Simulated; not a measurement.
Results of a calculation; reference values are marked as such.
Fractional charge and spin in the 7s shell of uranium: the spin-up occupation runs from 0 to 1 and the spin-down occupation from 0 to 1; the fullest corner is U, [Rn] 5f(up 1.5, down 1.5) 6d(up 0.5, down 0.5) 7s(up 1, down 1). Code: a radial shooting solver on a logarithmic mesh with Libxc functionals. Model: scalar-relativistic Kohn-Sham, PBE, spin-polarised, spherical densities, point nucleus. Energy (eV) above the fullest corner. The planes named below are the two flat planes that join the four corners, with an edge along up + down = one added electron.

| down \ up | 0 | 0.25 | 0.5 | 0.75 | 1 |
|---|---|---|---|---|---|
| 0 | 18.754 | 15.201 | 11.986 | 9.102 | 6.544 |
| 0.25 | 15.201 | 12.028 | 9.186 | 6.665 | 4.462 |
| 0.5 | 11.986 | 9.186 | 6.706 | 4.541 | 2.683 |
| 0.75 | 9.102 | 6.665 | 4.541 | 2.721 | 1.198 |
| 1 | 6.544 | 4.462 | 2.683 | 1.198 | 0.000 |

Corners above the fullest one (they belong to U+ and the next ion): (up 1, down 0) 6.544 eV, (up 0, down 1) 6.544 eV, (up 0, down 0) 18.754 eV. With half an added electron in each spin the energy lies 0.162 eV from the planes, and with half an added electron in spin up alone -0.663 eV. The planes are only a guide here: the flat-plane condition holds for ground states with one frontier orbital, while this shell lies below other occupied shells, so the corners above the fullest one are inner-hole states and not the ground states of those ions.

Timing: 15 timed runs behind this took 0.34 to 4.9 s of wall time each (median 0.36 s), on one thread (processor not recorded).
